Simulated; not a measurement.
The structure below was handed to an optimiser as a first guess. H6Si6 (intended: SMILES [SiH]1=[SiH][SiH]=[SiH][SiH]=[SiH]1), flat, all ring bonds of one length.

```xyz
12

Si     2.0868     0.0000     0.0000
Si     1.0434    -1.8072     0.0000
Si    -1.0434    -1.8072     0.0000
Si    -2.0868     0.0000     0.0000
Si    -1.0434     1.8072     0.0000
Si     1.0434     1.8072     0.0000
H      3.5570     0.0000     0.0000
H      1.7785    -3.0805     0.0000
H     -1.7785    -3.0805     0.0000
H     -3.5570     0.0000     0.0000
H     -1.7785     3.0805     0.0000
H      1.7785     3.0805     0.0000
```
Charge 0, spin multiplicity 1.

Where does a relaxation with PBE0-D3(BJ)/def2-TZVP, restricted as run take it?

After 4 energy evaluations the energy has fallen by 17.1 kcal/mol and the intended bonds are there. The end point (D6h): first-order saddle, 81i cm⁻¹. The lowest imaginary mode moves mainly the six Si atoms, all equally, alternately above and below the ring plane. The symmetry of the start probably held the run here.
Followed downhill from there, the structure relaxes by a further 0.61 kcal/mol and now the bonds are those of the previous point (now against before: another conformation, Si–Si–Si–Si torsions 29° against 0°). The end point (D3d): minimum.

Final geometry:
```xyz
12

Si     2.1891     0.0000    -0.1631
Si     1.0946    -1.8958     0.1631
Si    -1.0946    -1.8958    -0.1631
Si    -2.1891     0.0000     0.1631
Si    -1.0946     1.8958    -0.1631
Si     1.0946     1.8958     0.1631
H      3.6626     0.0000     0.0267
H      1.8313    -3.1719    -0.0268
H     -1.8313    -3.1719     0.0268
H     -3.6626     0.0000    -0.0267
H     -1.8313     3.1719     0.0268
H      1.8313     3.1719    -0.0268
```

Bonds are judged by distance (1.2 times the sum of covalent radii, 1.32 for bridging hydrogen, 1.5 where pieces are held stiffly; atoms across a flat four-ring of two O, N, S or halogen bridges, and doubly bridged s-block atoms, are not joined).
